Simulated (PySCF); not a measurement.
**C₃H₄ClN₃Si: full NMR table**

| Property | Result |
| --- | --- |
| Formula | C3H4ClN3Si |
| SMILES | [SiH3]c1nncc(Cl)n1 |
| InChI | InChI=1S/C3H4ClN3Si/c4-2-1-5-7-3(8)6-2/h1H,8H3 |
| Point group of the computed structure | Cs |
| Degrees of unsaturation | 4 |
| Carbon signals | 3 |
| Proton signals | 2 |

Bonds (- single, = double, # triple, : aromatic): Si1-C2 1.900 Å, C2:N3 1.320 Å, N3:N4 1.303 Å, N4:C5 1.315 Å, C5:C6 1.402 Å, C6-Cl7 1.717 Å, C6:N8 1.311 Å, N8:C2 1.340 Å. Si1 carries H9, H10, H11; C5 carries H12.

PySCF 2.14 calculation with GIAO PBE0/pcSseg-1 shieldings and coordinates at the GFN2-xTB level; no relativistic terms, equivalent nuclei averaged, one conformer, no solvent.

Chemical shifts δ = σref − σ; $^{1}$H, $^{13}$C, $^{29}$Si vs TMS; NH3 for $^{15}$N, all at this level.

| carbon | δC, type | δH (multiplicity) | HMBC from (2–3 bonds) | span of the C tensor (ppm) |
| --- | --- | --- | --- | --- |
| C2 | 179.0, C | – | H9/H10/H11 | 192 |
| C5 | 156.0, CH | 9.55 (s) | – | 229 |
| C6 | 168.5, C | – | H12 | 181 |

Other nuclei:
| atoms | nucleus | environment | δ (ppm) | σ (ppm) |
| --- | --- | --- | --- | --- |
| H9/H10/H11 | $^{1}$H | hydrogen on a silicon bonded to C | 4.74 | 26.98 |
| Si1 | $^{29}$Si | silicon bonded to C, 3 H | -70.6 | 419.8 |
| N4 | $^{15}$N | pyridine-type ring nitrogen | 491.8 | -224.0 |
| N3 | $^{15}$N | pyridine-type ring nitrogen | 445.4 | -177.6 |
| N8 | $^{15}$N | pyridine-type ring nitrogen | 345.1 | -77.4 |

Carbon types of the structure: 2 × C, 1 × CH, leaving 3 H on heteroatoms. δC 179.0: substituted aromatic carbon next to a ring nitrogen. δC 168.5: aromatic carbon bearing chlorine. δC 156.0: aromatic CH next to a ring nitrogen; the adjacent pyridine-type nitrogen withdraws density from it. δH 9.55: hydrogen on an aromatic CH next to a ring nitrogen; ring current plus the neighbouring ring nitrogen. δH 4.74: hydrogen on a silicon bonded to C.

Carbons that carry Cl, above all several Cl atoms, come out too deshielded, partly because spin–orbit coupling is missing. Shifts are as computed. Against solution values, carbons near 30 ppm lie about +3 ppm off and those near 130 ppm about +5 ppm; carbons on Cl a further +6 ppm. Of 1211 compounds with measured shifts, 218 miss one by over three times the rms of a fit or turn the order of signals round; such compounds aren't used in these exercises. Experimental scales use liquid or dissolved standards, which lie at an offset from isolated NH3 (liquid NH3: subtract about 20 ppm). Unscaled 15N shifts of sp2 nitrogen come out 20 to 40 ppm too high even then. No couplings were computed; multiplicities are counted from neighbouring protons, with m where these are inequivalent, close in shift, in a saturated or five-membered ring or joined by F or P, and br s for small geminal =CH2 splittings.

Run time: the PBE0/pcSseg-1 NMR shielding run behind this (12 atoms in its input) needed 20 s of wall time on one thread (processor not recorded).
